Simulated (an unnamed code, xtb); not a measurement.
**C3H9Sn+: 6 structures ranked**

6 gas-phase structures of C3H9Sn+, found in a search over its isomers (lower ones may exist). Each was relaxed with GFN2-xTB; where two conformers were screened, the lower at r2SCAN-D4/def2-SVP is listed:

A. a singlet given by its coordinates
B. `C[CH](C)[SnH2+]`, a singlet
C. `[CH3][Sn+]([CH3])[CH3]`, a singlet
D. `CC[CH2][SnH2+]`, a singlet
E. `C[CH2][SnH+][CH3]`, a singlet
F. a singlet given by its coordinates

A (Å):

```xyz
13

C    -0.2389    0.4574    1.8057
C    -0.7056    1.7317    1.2654
C     0.0862    2.6623    0.6527
Sn   -0.2424    1.8187   -1.6081
H     0.8143    0.2744    1.6049
H    -0.3982    0.4693    2.8886
H    -0.8521   -0.3697    1.4392
H    -1.7619    1.9452    1.3925
H     1.1639    2.5703    0.7413
H    -0.2867    3.6730    0.5341
H     0.5587    3.0841   -2.3524
H    -1.8998    1.7513   -1.8181
H     0.5424    0.3442   -1.4981
```

Close contacts (Å): C1–C2 1.46, C2–C3 1.37, C3–Sn4 2.44, C1–H5 1.09, C1–H6 1.09, C1–H7 1.09, C2–H8 1.09, C3–H9 1.09, C3–H10 1.08, Sn4–H11 1.67, Sn4–H12 1.67, Sn4–H13 1.67.

F (Å):

```xyz
13

C    -1.0190   -1.1177    2.3088
C    -1.5889   -1.8253    1.3221
C     2.0784    0.0569    1.1147
Sn    0.1901   -0.1047    0.0491
H    -1.4612   -0.2023    2.6765
H    -0.2014   -1.5190    2.8880
H    -2.5078   -1.5045    0.8508
H    -1.2371   -2.8130    1.0639
H    -0.9548    1.1561   -0.0288
H    -0.0476   -1.2115   -1.2265
H     1.9110    0.5692    2.0631
H     2.4759   -0.9459    1.2788
H     2.7696    0.6320    0.4983
```

Close contacts (Å): C1–C2 1.34, C1–Sn4 2.76, C2–Sn4 2.78, C3–Sn4 2.17, C1–H5 1.08, C1–H6 1.08, C2–H7 1.08, C2–H8 1.08, C3–H11 1.09, C3–H12 1.09, C3–H13 1.09, Sn4–H9 1.70, Sn4–H10 1.71.

Q: Make a reasoned guess at their ranking by r2SCAN-D4/def2-SVP single-point energy.

A: Calculated order at r2SCAN-D4/def2-SVP: C (0.000), E (0.578), A (0.931), F (1.023), D (1.079), B (1.210) eV.

Energies above the lowest of each column, in eV; the last columns are at B3LYP-D3(BJ)/def2-SVP geometries and were run for some of them only (a dash: not run or not comparable):

```
structure  GFN2-xTB  HF/STO-3G  r2SCAN-D4/def2-SVP  B3LYP-D3(BJ)/def2-SVP  CCSD(T)/def2-SVP + ΔMP2/def2-TZVPP
        C     0.172      0.000               0.000                  0.000                               0.000
        E     0.125      0.869               0.578                  0.510                               0.649
        A     0.664      1.621               0.931                      –                                   –
        F     1.134      1.873               1.023                      –                                   –
        D     0.110      1.542               1.079                      –                                   –
        B     0.000      2.157               1.210                      –                                   –
```

CCSD(T)/def2-SVP + ΔMP2/def2-TZVPP puts C lowest of those it was run on; GFN2-xTB picks B. Flexible structures stand in one conformer each, not always the lowest. Frequencies (B3LYP-D3(BJ)/def2-SVP) were run for C, E alone. The ΔMP2 step shifts differences by up to 0.170 eV, which makes them less sure. Atoms past krypton carry core potentials in the def2 sets, without spin–orbit terms. ΔMP2 is the change of the MP2 energy from the smaller to the larger basis.

Over these structures GFN2-xTB departs from r2SCAN-D4/def2-SVP by 0.441 eV on average once a common shift is removed. The r2SCAN-D4/def2-SVP energy: about 3.6 s on a shared host (unnamed code, xtb 6.7.1).

Hardware for the timed runs behind this: 2 threads of Intel Xeon at 2.5 GHz (Skylake/Cascade Lake). The machines were shared with other jobs. The unnamed code was a development build.
